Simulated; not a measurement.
One change: `C[CH2][Al]([NH2])[CH](C)C` becomes `C[CH](C)[AlH][NH2]`.

PBE0-D4/def2-TZVP geometries, multiplicity 1. Each molecule was computed in one conformer, which needn't be the lowest.

```tsv
property	`C[CH2][Al]([NH2])[CH](C)C`
HOMO–LUMO gap (PBE/def2-TZVPP) / eV	4.96
HOMO–LUMO gap (B3LYP/def2-TZVPP) / eV	6.55
size of the dipole moment (ωB97M-V/def2-TZVPP) / D	0.71
HOMO energy (PBE0/def2-TZVPP) / eV	-6.70
HOMO energy (B3LYP/def2-TZVPP) / eV	-6.51
LUMO energy (PBE0/def2-TZVPP) / eV	0.27
```

Question: Give the same properties after the change, and the shifts. (Estimate.)

Answer: Computed: 
| property | `C[CH](C)[AlH][NH2]` | shift |
| --- | --- | --- |
| HOMO–LUMO gap (PBE/def2-TZVPP) / eV | 4.83 | -0.13 |
| HOMO–LUMO gap (B3LYP/def2-TZVPP) / eV | 6.42 | -0.13 |
| size of the dipole moment (ωB97M-V/def2-TZVPP) / D | 1.00 | 0.29 |
| HOMO energy (PBE0/def2-TZVPP) / eV | -7.07 | -0.37 |
| HOMO energy (B3LYP/def2-TZVPP) / eV | -6.88 | -0.37 |
| LUMO energy (PBE0/def2-TZVPP) / eV | -0.25 | -0.52 |

With PBE0 the HOMO falls by 0.37 eV and the LUMO falls by 0.52 eV, so the gap narrows by about 0.15 eV. PBE moves the HOMO by -0.35 eV and ωB97M-V by -0.38 eV. Dipoles are sizes alone; their direction can turn.

B3LYP here is the variant with VWN-RPA as its local correlation; programs differ in this.

Positive LUMOs are unbound, so they and the gaps depend on the basis.

Wall-clock times of runs on species here (15 to 21 atoms): B97M-V/def2-TZVPP single point (2 runs), 10 to 19 s each on one NVIDIA H100 GPU, with 2 to 3 threads; PBE0-D4/def2-TZVP vibrational analysis, 3.3 min on one NVIDIA H100 GPU, with 2 threads. The processor was AMD EPYC 7R13 (where recorded). Some hosts and some GPUs were shared, and the program was a development build.
